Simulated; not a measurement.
Reactions of CH₈OSSi₂, SMILES `C[Si](O)([SiH3])S`.

Program: an electronic-structure code. Geometries: PBE0-D4/def2-TZVP. ΔE: electronic, gas phase. CBS: MP2 limit from def2 TZ/QZ plus the TZ coupled-cluster correction, frozen cores. This one scheme is used for every species, atoms too. Functionals use def2-TZVPP. Open shells (•) are unrestricted, without spin–orbit coupling. Spin–orbit coupling would lower the free atoms: a little for C, O, S, Si. def2 core potentials past Kr. Bonds to Br, Sn, V are less sure, by a few kJ/mol each and by 10 to 20 or more in all where they break to atoms, as the def2 sets lack core-valence functions. Scalar relativity is left out up to krypton. One conformer a species, not always the lowest.

```tsv
reaction	ωB97M-V (kJ/mol)	CCSD/CBS(def2) (kJ/mol)	CCSD(T)/CBS(def2) (kJ/mol)
`C[Si](O)([SiH3])S` + SiH₄ → `O[Si]([SiH3])([SiH3])S` + CH₄	8	4	2
`C[Si](O)([SiH3])S` → `C[SiH](O)S` + `[SiH2]`	223	225	232
`C[Si](O)([SiH3])S` + `[NH]=[V]([NH2])([OH])[OH]` → `C[N]=[V]([NH2])([OH])[OH]` + `O[SiH]([SiH3])S`	61	53	54
`C[Si](O)([SiH3])S` → C• + 8 H• + O• + S• + 2 Si•	4468	4410	4466
`C[Si](O)([SiH3])S` + `C[O][SnH]([OH])[Cl]` → `C[O][SnH]([Cl])[O][SiH3]` + `C[SiH](O)S`	-112	-115	-112
`C[Si](O)([SiH3])S` + CH₄ → `C[Si](C)(O)[SiH3]` + H₂S	76	76	77
`C[Si](O)([SiH3])S` + NH₃ → `C[Si](N)(O)[SiH3]` + H₂S	10	9	12
`C[Si](O)([SiH3])S` + `C[Si](O)(O)Br` → `C[Si](O)(Br)O[SiH3]` + `C[SiH](O)S`	-111	-115	-110
`C[Si](O)([SiH3])S` + `CSBO` → `CSB(C)O` + `O[SiH]([SiH3])S`	6	3	4
`C[Si](O)([SiH3])S` → `C[SiH3]` + `O[Si]S`	137	148	150
```

Largest T1 diagnostic: 0.030, for `[NH]=[V]([NH2])([OH])[OH]`, so its coupled-cluster energy is less sure.

Wall times of runs on species here (3 to 15 atoms): PBE0-D4/def2-TZVPP single point (21 runs), 0.25 to 14 s each on 2 to 4 threads, plus one NVIDIA H100 GPU for 5 of the runs; PBE0-D4/def2-TZVP vibrational analysis (13 runs), 0.9 s to 3.2 min each on 2 to 4 threads, plus one NVIDIA H100 GPU for one of the runs. They ran on various AMD EPYC, Arm Neoverse and Intel Xeon processors (where recorded). Some hosts and some GPUs were shared, so the times are rough. The program was a development build.
